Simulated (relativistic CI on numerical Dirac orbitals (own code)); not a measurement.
What each ingredient does to the levels of Fm79+

Base calculation: Dirac-Coulomb-Breit CI, orbitals from a KLI potential per configuration, model QED (radiative potential, 1s self-energy scaled to tabulated hydrogen-like ionisation energies), unscaled Slater integrals.

CI space (outside the closed core [Ne]): 3s²3p⁶3d³, 3s²3p⁵3d⁴, 3s3p⁶3d⁴, 3s²3p⁶3d²4s, 3s²3p⁶3d²4p, 3s²3p⁶3d²4d, 3s²3p⁵3d³4s, 3s²3p⁶3d²4f, 3s²3p⁵3d³4p, 3s²3p⁶3d4s4p, 3s3p⁶3d³4s, 3s²3p⁶3d²5s, 3s²3p⁶3d²5p, 3s3p⁶3d³4p, 3s²3p⁶3d4p4d, 3s²3p⁶3d²5d, 3p⁶3d⁴4p, 3s²3p⁶3d²5f, 3s²3p⁶3d²6p, 3s²3p⁶3d²6f, 3p⁶3d⁵, 3p⁵3d⁶, 3p⁵3d⁵4s, 3s²3p⁶3d4s², 3s²3p⁶4s²4p, 3s²3p⁶4s²4d, 3s²3p⁶3d4s4d, 3s²3p⁶4s4p4d, 3s²3p⁶4s4d², 3s²3p⁵3d4s²4d, 3s²3p⁶3d4p², 3s²3p⁶4s4p², 3s²3p⁶4p³, 3s²3p⁶4p²4d, 3s²3p⁵3d4s4p², 3p⁶3d⁴4s, 3p⁵3d⁴4s², 3s3p⁶3d²4s², 3s3p⁶3d4s²4p, 3s3p⁶3d4s²4d. Double excitations out of closed p, d and f shells are left out; levels of such configurations are missing from the list, as are those of other unlisted configurations, and high levels can miss mixing partners. These lack a partner that the ground configuration has and come out too high: 3s²3p⁵3d³4p.

The lowest level and the first level of each name with at least 55 % of one term (blank where a level has no safe partner in the second run):

| Level | Base (eV) | Shift (eV) |
| --- | --- | --- |
| 3s²3p⁶3d³ ²D3/2 | 0.00 | 0.00 |
| 3s²3p⁶3d³ ⁴F5/2 | 289.33 | -0.22 |
| 3s²3p⁶3d³ ⁴F7/2 | 590.65 | -0.38 |
| 3s²3p⁶3d³ ²H11/2 | 609.51 | -0.54 |
| 3s²3p⁶3d³ ²F7/2 | 625.08 | -0.09 |
| 3s²3p⁵3d⁴ ²K°15/2 | 1021.97 |  |
| 3s²3p⁵3d⁴ ²I°13/2 | 1037.57 |  |

At this charge energies of transitions that change n are usually good to better than 1 %, and those within a shell (Δn = 0) to a few per cent.

Task: One thing was changed in a second run, which moved the levels as shown. Which?
A. only the first 3 configurations
B. only the first configuration
C. Breit term removed
D. QED terms removed

Result: B. Only the first configuration. With fewer configurations the levels that remain lose their mixing partners.

LS names give the leading component of a level, which can be under half, so a name can repeat, a term be missing and a line seem to break the LS rules.

Of two timed runs behind this, the shorter took 0.04 s of wall time and the longer 4.4 s, on one thread of Arm Neoverse V1 or Arm Neoverse V2. The hosts were shared with other jobs.
